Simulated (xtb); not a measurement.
O$_{4}$W, charge -2, singlet, at a GFN2-xTB geometry (such geometries of metal compounds can be far from the true shape); GFN2-xTB run with xtb.

This input is right and runs as meant.

Input for xtb:
```
$ xtb mol.xyz --gfn 2 --chrg -2 --uhf 0 --json

# file mol.xyz
5

W      0.00000000    -0.00000000    -0.00000000
O      1.22151270     0.75059407    -1.05310996
O      0.81207991    -0.92511978     1.28421374
O     -1.02182507    -1.09275821    -0.96243355
O     -1.01176754     1.26728392     0.73132977
```

It converges to -19.05884 Eh.

Edit:
```diff
-O     -1.02182507    -1.09275821    -0.96243355
+O    -1,02182507   -1.09275821   -0.96243355
```

### Question
Predict the outcome of the edited job.

### Answer
A coordinate of atom 4 has a decimal comma. The run ends without an error and gives nearly the same energy, 70.9 µEh from the correct input's -19.05884 Eh.

Edit:
```diff
-$ xtb mol.xyz --gfn 2 --chrg -2 --uhf 0 --json
+$ xtb mol.xyz --gfn 2 --chrg -2 --uhf 0 --iterations 3 --json
```

### Question
What happens when this is run?

### Answer
--iterations 3 is too few SCF cycles. The run doesn't converge: `-1- scf: Self consistent charge iterator did not converge`.

Edit:
```diff
 5
-
```

### Question
What does the program do after this edit?

### Answer
The XYZ file lacks its comment line. The program stops before any SCF cycle: `-1- Error: Atom number missmatch in xyz file`.

Edit:
```diff
-O      1.22151270     0.75059407    -1.05310996
+O     0.54968071    0.33776733   -0.47389948
```

### Question
What does the program do after this edit?

### Answer
Atom 2 was placed far too close to atom 1. The run ends without an error, but with the wrong result: -5.70251 Eh against -19.05884 Eh for the correct input (13.36 Eh). Signs: gap 6.06 eV in place of 5.43 eV; gradient norm 64.711 Eh/bohr in place of 0.000 Eh/bohr.
